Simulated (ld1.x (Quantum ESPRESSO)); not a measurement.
# Configuration tests for curium (Cm) (PAW)

curium (Cm), PAW, made with ld1.x (Quantum ESPRESSO) 7.5 (PBE, non-relativistic). Core [Xe] 4f14 5d10, reference 5f7 6s2 6p6 6d1 7s1.75 7p0.25. Waves: 6s (bound): rcut 2.00, rcutus 2.45 bohr; 7s (bound): rcut 2.00, rcutus 2.45 bohr; 6p (bound): rcut 2.50, rcutus 3.15 bohr; 7p (bound): rcut 2.50, rcutus 3.15 bohr; 6d (bound): rcut 2.45, rcutus 2.95 bohr; 6d channel at 0.4 Ry: rcut 2.45, rcutus 2.95 bohr; 5f (bound): rcut 1.00, rcutus 1.10 bohr; 5f channel at -0.65 Ry: rcut 1.00, rcutus 1.10 bohr. Local part: all-electron potential smoothed inside 2.80 bohr (lloc = -1). Core correction: a·sin(br)/r model core inside 0.70 bohr. Augmentation charge: BESSEL, radius 1.00 bohr.

Energies are relative to the spin-unpolarised reference configuration 5f7 6s2 6p6 6d1 7s1.75 7p0.25; without spin polarisation the order of configurations can differ from experiment. Not all tests gave a result: test run stopped at test 5 of 7 (negative rho).

Its overlap operator is not positive definite in a basis up to 400 Ry (lowest eigenvalue s -0.09, p -1.14, d -0.25), so the file is unfit for use: the generalised eigenproblem breaks down once the basis is large enough, and its test numbers describe a broken file.

```tsv
valence configuration	charge	ΔE all-electron (eV)	error AE − PS (meV)
5f7 6s2 6p6 6d1 7s2 7p0	0	-0.534	+1.0
5f7 6s2 6p6 6d1 7s1 7p0	+1	5.277	+5.5
5f7 6s2 6p6 6d1 7s0 7p0	+2	15.938	+15
5f7 6s1 6p6 6d1 7s2 7p0	+1	44.047	-49
```

Levels in the configuration 5f7 6s2 6p6 6d1 7s0 7p0:

| level | all-electron (eV) | pseudo (eV) |
| --- | --- | --- |
| 5f | -27.355 | -27.392 |
| 6s | -52.022 | -51.974 |
| 6p | -36.693 | -36.710 |
| 6d | -15.319 | -15.319 |

The ghost test of this file was not conclusive.

Run time: the calculation behind this took 3.2 s of wall time on one thread (processor not recorded).
